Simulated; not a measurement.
Species: the terbium ion Tb11+. Configuration: [Kr] 4d10 4f7 5s1 (not the ground configuration). Calculated with a radial shooting solver on a logarithmic mesh with Libxc functionals: non-relativistic Kohn-Sham, PBE, spin-polarised, spherical densities, point nucleus; open shells are filled with parallel spins first (spin-orbit coupling, left out, can overturn this in heavy ions); relativity is left out, which matters for an element this heavy.

Normalised radial functions P(r) = r R(r), r in bohr:

r         4s down  4d down   4f up
0.003389   0.2070   0.0002  0.0000
0.005097   0.2759   0.0006  0.0000
0.007665   0.3427   0.0021  0.0000
0.01143    0.3762   0.0063  0.0001
0.0172     0.3228   0.0190  0.0003
0.02565    0.1208   0.0529  0.0012
0.03858   -0.2453   0.1377  0.0049
0.05755   -0.5810   0.3104  0.0185
0.08654   -0.4748   0.5861  0.0638
0.1301     0.3038   0.8111  0.1889
0.1942     0.9172   0.6049  0.4502
0.292      0.1126  -0.2898  0.8487
0.4356    -1.3244  -1.2507  1.1753
0.655     -1.3743  -1.3184  1.1562
0.9771    -0.4906  -0.6475  0.7802
1.469     -0.0548  -0.1336  0.3105
2.21      -0.0013  -0.0081  0.0535
3.297     0.0000  -0.0001  0.0026

4s down: eigenvalue -514.10 eV, 3 radial nodes at r = 0.0298, 0.114, 0.301 bohr, <r> = 0.573 bohr, 90 % of the charge inside 0.821 bohr. 4d down: eigenvalue -331.01 eV, 1 radial node at r = 0.262 bohr, <r> = 0.613 bohr, 90 % of the charge inside 0.914 bohr. 4f up: eigenvalue -192.00 eV, 0 radial nodes, <r> = 0.691 bohr, 90 % of the charge inside 1.11 bohr.

The run behind this took 0.19 s of wall time on one thread (processor not recorded).
